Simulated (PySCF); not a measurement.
Oscillator strengths, rates and cross-sections

CH₁₀ClNP₂Si₃.
InChI=1S/CH10ClNP2Si3/c2-7-4-8(3,1-6)5-7/h4-5,7H,1,3H2,6H3/t7-,8+

Theory: PySCF 2.14.0, density-fitted response routines, TDDFT B3LYP/def2-SVPD, vertical, gas phase, core orbitals frozen in the response. Geometry: PBE0-D3(BJ)/def2-SVP, one conformer, isolated molecule.

Computed singlets with f of 0.002 or more:

```csv
state,λ (nm),f
S1,266.7,0.0022
S3,235.3,0.0024
S4,230.7,0.014
S5,217.3,0.011
S6,215.6,0.0083
```

Task: Give A, τ, |μ| and ∫σ dE for each state.

Result: Relations used (vacuum, state to state): A = 0.6670 f ν̃² s⁻¹ (ν̃ in cm⁻¹); τ = 1/A; f = (2/3) ΔE |μ|² in atomic units; ∫σ dE = 109.76 f Mb·eV.

| state | A (s⁻¹) | τ | \|μ\| (D) | ∫σ dE (Mb·eV) |
| --- | --- | --- | --- | --- |
| S1 | 2.0×10⁶ | 490 ns | 0.35 | 0.24 |
| S3 | 2.9×10⁶ | 340 ns | 0.35 | 0.27 |
| S4 | 1.8×10⁷ | 56 ns | 0.83 | 1.6 |
| S5 | 1.5×10⁷ | 65 ns | 0.71 | 1.2 |
| S6 | 1.2×10⁷ | 84 ns | 0.62 | 0.91 |

The rates are for emission to S0 at the absorption energy, with no other channel.

Task: By what factor does the largest A in the list exceed the smallest?

Result: S4 has 8.7 times the rate of S1.

Task: Suppose S1 emitted 0.3 eV lower with the same transition dipole. How would A change?

Result: At fixed |μ|, A goes as the cube of the energy: (4.35/4.65)³ = 0.82, which makes τ about 600 ns.

Task: How much energy does a mole of photons resonant with S4 carry?

Result: 5.375 eV × 96.485 = 519 kJ/mol (124 kcal/mol).

Time and hardware: the TDDFT B3LYP/def2-SVPD run behind this (18 atoms in its input) took 2.5 min of wall time on one thread of Arm Neoverse N1, with a peak memory of 1.1 GiB. The host was shared, so the time is rough.
